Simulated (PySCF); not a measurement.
Species: C₆H₄O₄.
Structure used (GFN2-xTB), in Å, numbered top down from 1:
```xyz
14
C6H4O4 angstrom
C      2.7492    0.0276    0.1424
C      1.3604    0.5521   -0.0134
O      0.9901    1.6807    0.0290
O      0.4957   -0.5019   -0.2858
C     -0.8210   -0.3218   -0.1964
C     -1.8651   -0.9770   -0.7726
C     -2.8824   -0.1386   -0.1007
O     -4.0704   -0.0376   -0.1278
C     -1.7141    0.5554    0.6448
O     -1.5656    1.2985    1.5623
H      3.4405    0.8547    0.2705
H      2.7911   -0.6282    1.0098
H      3.0195   -0.5574   -0.7337
H     -1.9284   -1.8070   -1.4504
```

Method: TDDFT CAM-B3LYP/def2-SVPD, vertical, gas phase, core orbitals frozen in the response (PySCF 2.14.0, density-fitted response routines).

Ground-to-excited transition dipoles (e·a0, same axes as the geometry; the sign carries no meaning), for the states with f of 0.002 or more among the lowest 8:

```
state  E (eV)      μx      μy      μz
   S3   5.592   0.205   0.102   0.154
   S5   5.961  -0.984  -0.663  -0.515
   S6   6.152   0.402  -0.245  -0.276
   S7   6.335  -1.183   0.102   0.228
   S8   6.694  -0.215  -0.034   0.067
```

(1) Work out the oscillator strengths.

(2) What angle do the transition dipoles of S6 and S7 make?

(3) How is the summed strength of these states shared among x, y and z?

(4) What peak molar absorption coefficient would the strongest computed level give as a lone Gaussian band 0.4 eV wide at half height?

Results:

(1) f = (2/3) ΔE |μ|² with ΔE in hartree (27.2114 eV).

```json
{"state": "S3", "|μ|² (au)": "0.076", "|μ| (D)": "0.70", "f": "0.010"}
{"state": "S5", "|μ|² (au)": "1.672", "|μ| (D)": "3.29", "f": "0.244"}
{"state": "S6", "|μ|² (au)": "0.298", "|μ| (D)": "1.39", "f": "0.045"}
{"state": "S7", "|μ|² (au)": "1.462", "|μ| (D)": "3.07", "f": "0.227"}
{"state": "S8", "|μ|² (au)": "0.052", "|μ| (D)": "0.58", "f": "0.009"}
```

(2) |cos θ| = |μa·μb| / (|μa| |μb|) = 0.85, so θ ≈ 31° (taken between 0 and 90°, since the signs are arbitrary).

(3) (2/3) Σ ΔE μα² gives 0.396 for x, 0.076 for y and 0.062 for z, 0.535 in all.

(4) ε(max) = 2.175×10⁸ f / FWHM, with the width in cm⁻¹. S5: 2.175×10⁸ × 0.2442 / 3226 ≈ 16000 L mol⁻¹ cm⁻¹.

Hardware: Intel Xeon at 2.50 GHz, one thread, shared host. Cost: 4.6 min wall, 2.4 min CPU, 1.2 GiB resident at most.

One conformer stands for the species.
